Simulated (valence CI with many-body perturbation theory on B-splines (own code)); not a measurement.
The numbers below are computed, except where a source is named.
# Energy levels of Rg XXIX

Method: configuration interaction combined with many-body perturbation theory (CI+MBPT): five valence electrons over a frozen Dirac-Fock core [Xe] 4f14 5d10, a basis of 7 s, 7 p, 7 d, 7 f, 4 g, 2 h functions for each j, with the one-electron correlation potential Σ1, the two-electron term Σ2, the three-electron term Σ3, Breit, model QED; selected CI, second order for the rest (own B-spline code, finite nucleus).

No measured spectrum was set against this ion. As an estimate, large intervals hold to a few tenths of a per cent, small ones and those within an open d or f shell to about a per cent. Core correlation moves these levels by up to 21000 cm⁻¹, and in measured spectra 5 to 20 % of such shifts remained as error; rates that hang on mixing are uncertain with them. Among the levels kept, up to 480 cm⁻¹ of a level comes from second order outside the variational space, and about a tenth of that is noise between levels of different J, which matters for small intervals. The start configuration was taken from a lighter ion of the sequence.

Levels 1 to 45 of 48, with energies above the lowest level, (5f5/2^4 6s) J=7/2. "Leading %" is the weight of the configuration and term that name the level; weights of strongly mixed levels are sums over their largest components and can fall short. In the jj column 3d3/2^4 stands for four electrons in 3d with j = 3/2.

| No. | Configuration | Term | J | E (eV) | Leading % | g | Leading jj | Second component |
| --- | --- | --- | --- | --- | --- | --- | --- | --- |
| 1 | 5f4.6s | 6I | 7/2 | 0.000 | 53 | 0.583 | 5f5/2^4 6s (86 %) | 34 % 5f4.6s 4H |
| 2 | 5f5 | 4G° | 5/2 | 1.092 | 35 | 0.719 | 5f5/2^5 (91 %) | 20 % 5f5 6H° |
| 3 | 5f4.6s | 6I | 9/2 | 1.652 | 30 | 0.928 | 5f5/2^4 6s (85 %) | 23 % 5f4.6s 4H |
| 4 | 5f4.6s | 4F | 3/2 | 3.072 | 41 | 0.580 | 5f5/2^4 6s (94 %) | 19 % 5f4.6s 6G |
| 5 | 5f4.6s | 4F | 5/2 | 3.652 | 23 | 1.159 | 5f5/2^4 6s (91 %) | 17 % 5f4.6s 4D |
| 6 | 5f3.6s2 | 4I° | 9/2 | 4.019 | 61 | 0.808 | 5f5/2^3 6s^2 (95 %) | 30 % 5f3.6s2 2H° |
| 7 | 5f4.6s | 6I | 11/2 | 6.671 | 64 | 1.041 | 5f5/2^3 5f7/2 6s (88 %) | 17 % 5f4.6s 4H |
| 8 | 5f5 | 6H° | 7/2 | 6.847 | 45 | 0.960 | 5f5/2^4 5f7/2 (93 %) | 35 % 5f5 4G° |
| 9 | 5f4.6s | 6I | 9/2 | 6.961 | 49 | 0.928 | 5f5/2^3 5f7/2 6s (79 %) | 13 % 5f4.6s 2H |
| 10 | 5f3.6s2 | 2D° | 3/2 | 7.088 | 38 | 0.776 | 5f5/2^3 6s^2 (89 %) | 34 % 5f3.6s2 4F° |
| 11 | 5f5 | 6H° | 5/2 | 7.482 | 32 | 0.911 | 5f5/2^4 5f7/2 (88 %) | 14 % 5f5 4D° |
| 12 | 5f4.6s | 6F | 1/2 | 7.732 | 68 | -0.402 | 5f5/2^3 5f7/2 6s (95 %) | 28 % 5f4.6s 4D |
| 13 | 5f5 | 6F° | 3/2 | 7.928 | 33 | 0.875 | 5f5/2^4 5f7/2 (89 %) | 32 % 5f5 4F° |
| 14 | 5f4.6s | 4G | 7/2 | 8.083 | 27 | 0.944 | 5f5/2^3 5f7/2 6s (86 %) | 22 % 5f4.6s 6I |
| 15 | 5f4.6s | 6F | 3/2 | 8.446 | 38 | 0.752 | 5f5/2^3 5f7/2 6s (94 %) | 26 % 5f4.6s 6G |
| 16 | 5f4.6s | 4P | 1/2 | 8.584 | 45 | 2.535 | 5f5/2^4 6s (88 %) | 33 % 5f4.6s 6D |
| 17 | 5f5 | 6F° | 1/2 | 8.640 | 44 | -0.153 | 5f5/2^4 5f7/2 (88 %) | 33 % 5f5 4D° |
| 18 | 5f4.6s | 6I | 13/2 | 8.688 | 38 | 1.046 | 5f5/2^3 5f7/2 6s (82 %) | 31 % 5f4.6s 4K |
| 19 | 5f4.6s | 6G | 5/2 | 8.815 | 42 | 0.900 | 5f5/2^3 5f7/2 6s (95 %) | 26 % 5f4.6s 4G |
| 20 | 5f5 | 6H° | 9/2 | 9.286 | 33 | 1.015 | 5f5/2^4 5f7/2 (80 %) | 16 % 5f5 2H° |
| 21 | 5f4.6s | 4I | 9/2 | 9.354 | 43 | 1.011 | 5f5/2^3 5f7/2 6s (97 %) | 14 % 5f4.6s 4G |
| 22 | 5f3.6s2 | 4G° | 5/2 | 9.408 | 44 | 0.802 | 5f5/2^3 6s^2 (89 %) | 31 % 5f3.6s2 2F° |
| 23 | 5f5 | 2L° | 15/2 | 9.477 | 27 | 0.996 | 5f5/2^4 5f7/2 (95 %) | 21 % 5f5 2K° |
| 24 | 5f4.6s | 4K | 15/2 | 9.493 | 32 | 1.048 | 5f5/2^3 5f7/2 6s (89 %) | 22 % 5f4.6s 4L |
| 25 | 5f4.6s | 6F | 7/2 | 9.504 | 36 | 1.279 | 5f5/2^3 5f7/2 6s (91 %) | 24 % 5f4.6s 4F |
| 26 | 5f4.6s | 4P | 5/2 | 9.776 | 27 | 1.465 | 5f5/2^3 5f7/2 6s (90 %) | 26 % 5f4.6s 6S |
| 27 | 5f4.6s | 4K | 11/2 | 9.847 | 46 | 0.899 | 5f5/2^3 5f7/2 6s (93 %) | 28 % 5f4.6s 4I |
| 28 | 5f5 | 4I° | 11/2 | 9.863 | 21 | 1.003 | 5f5/2^4 5f7/2 (73 %) | 15 % 5f3.6s2 4I° |
| 29 | 5f4.6s | 4K | 17/2 | 10.330 | 28 | 1.089 | 5f5/2^3 5f7/2 6s (90 %) | 23 % 5f4.6s 2L |
| 30 | 5f5 | 4I° | 13/2 | 10.368 | 20 | 1.005 | 5f5/2^4 5f7/2 (85 %) | 19 % 5f5 4L° |
| 31 | 5f5 | 6F° | 7/2 | 10.537 | 24 | 1.113 | 5f5/2^4 5f7/2 (72 %) | 17 % 5f5 4F° |
| 32 | 5f4.6s | 4L | 13/2 | 10.738 | 38 | 0.936 | 5f5/2^3 5f7/2 6s (89 %) | 29 % 5f4.6s 2K |
| 33 | 5f4.6s | 2G | 7/2 | 10.851 | 34 | 0.971 | 5f5/2^3 5f7/2 6s (86 %) | 18 % 5f4.6s 6G |
| 34 | 5f4.6s | 4F | 3/2 | 10.932 | 34 | 0.590 | 5f5/2^3 5f7/2 6s (93 %) | 33 % 5f4.6s 2D |
| 35 | 5f4.6s | 4M | 15/2 | 11.021 | 34 | 0.957 | 5f5/2^3 5f7/2 6s (94 %) | 33 % 5f4.6s 2L |
| 36 | 5f3.6s2 | 4I° | 11/2 | 11.142 | 66 | 1.002 | 5f5/2^2 5f7/2 6s^2 (76 %) | 10 % 5f3.6s2 2H° |
| 37 | 5f4.6s | 4G | 5/2 | 11.422 | 41 | 0.902 | 5f5/2^3 5f7/2 6s (92 %) | 13 % 5f4.6s 4F |
| 38 | 5f4.6s | 2F | 5/2 | 11.527 | 29 | 1.024 | 5f5/2^3 5f7/2 6s (87 %) | 21 % 5f4.6s 4G |
| 39 | 5f5 | 2G° | 9/2 | 11.643 | 15 | 1.110 | 5f5/2^4 5f7/2 (68 %) | 15 % 5f5 4G° |
| 40 | 5f4.6s | 4G | 11/2 | 11.684 | 27 | 1.169 | 5f5/2^3 5f7/2 6s (84 %) | 15 % 5f4.6s 2H |
| 41 | 5f4.6s | 4F | 3/2 | 11.990 | 21 | 1.192 | 5f5/2^3 5f7/2 6s (93 %) | 18 % 5f4.6s 2P |
| 42 | 5f4.6s | 4I | 9/2 | 12.380 | 26 | 1.007 | 5f5/2^3 5f7/2 6s (93 %) | 16 % 5f4.6s 2H |
| 43 | 5f5 | 4F° | 5/2 | 12.402 | 19 | 1.270 | 5f5/2^4 5f7/2 (68 %) | 17 % 5f5 4P° |
| 44 | 5f4.6s | 4F | 9/2 | 12.617 | 20 | 1.212 | 5f5/2^3 5f7/2 6s (77 %) | 20 % 5f4.6s 6F |
| 45 | 5f3.6s2 | 2G° | 9/2 | 13.008 | 27 | 1.018 | 5f5/2^2 5f7/2 6s^2 (76 %) | 22 % 5f3.6s2 4I° |

Where two levels of one J and parity lie close, their mixing, g and order are uncertain.

The ionisation energy to 5f4 5I_4 of the next ion comes out as 752.53 eV. All 48 levels together are meant to be complete up to 13.728 eV.

Timing: the calculation behind this took 27 min on one thread of Arm Neoverse V1. The host was shared with other jobs, which can slow a run.
